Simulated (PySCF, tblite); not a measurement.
Isomers of C3H9NSi, one GFN2-xTB conformer each. Single-point energies are computed at PBE0/pcSseg-1 (PySCF, gas phase, no added dispersion term), electronic only.

| SMILES | GFN2-xTB relative energy (kJ/mol) |
| --- | --- |
| C=N[SiH](C)C | 79.4 |
| CC/C=N/[SiH3] | 0.0 |

Conformers: `[CH2:1]=[N:2][SiH:3]([CH3:4])[CH3:5]` with C1–N2–Si3–C4 -123°; `[CH3:1][CH2:2]/[CH:3]=[N:4]/[SiH3:5]` with C1–C2–C3–N4 -129°.

Task: What does PBE0/pcSseg-1 give for the same structures?

Result: 
```tsv
SMILES	PBE0/pcSseg-1 E (Eh)	PBE0/pcSseg-1 (kJ/mol)	GFN2-xTB (kJ/mol)	point group
C=N[SiH](C)C	-463.61961	0.0	79.4	–
CC/C=N/[SiH3]	-463.59761	57.8	0.0	C1
```

GFN2-xTB puts CC/C=N/[SiH3] lowest instead. As drawn, the lower has an Si–C bond, which the higher lacks.

Task: Which frontier levels, dipoles and rotational constants go with these structures?

Result: 
```json
{"SMILES": "C=N[SiH](C)C", "HOMO (eV, PBE0/pcSseg-1)": "-6.79", "LUMO (eV)": "-0.63", "dipole (D)": "0.92", "A, B, C (MHz)": "5149, 2901, 2117"}
{"SMILES": "CC/C=N/[SiH3]", "HOMO (eV, PBE0/pcSseg-1)": "-6.79", "LUMO (eV)": "-0.43", "dipole (D)": "1.69", "A, B, C (MHz)": "17562, 1434, 1404"}
```

Task: What happens when harmonic zero-point energies from GFN2-xTB frequencies are added?

Result: 
```csv
SMILES,ZPE (kJ/mol),electronic (kJ/mol),with ZPE (kJ/mol)
C=N[SiH](C)C,291.6,0.0,0.0
CC/C=N/[SiH3],286.2,57.8,52.4
```

The zero-point energies span 5.4 kJ/mol. The order is unchanged.

Wall-clock times with 14 atoms in the input: PBE0/pcSseg-1 NMR shielding in PySCF (2 runs), 19 to 41 s each. They ran on one thread of Arm Neoverse V1 or Intel Xeon at 2.5 GHz. The hosts were shared with other jobs, which can slow a run.
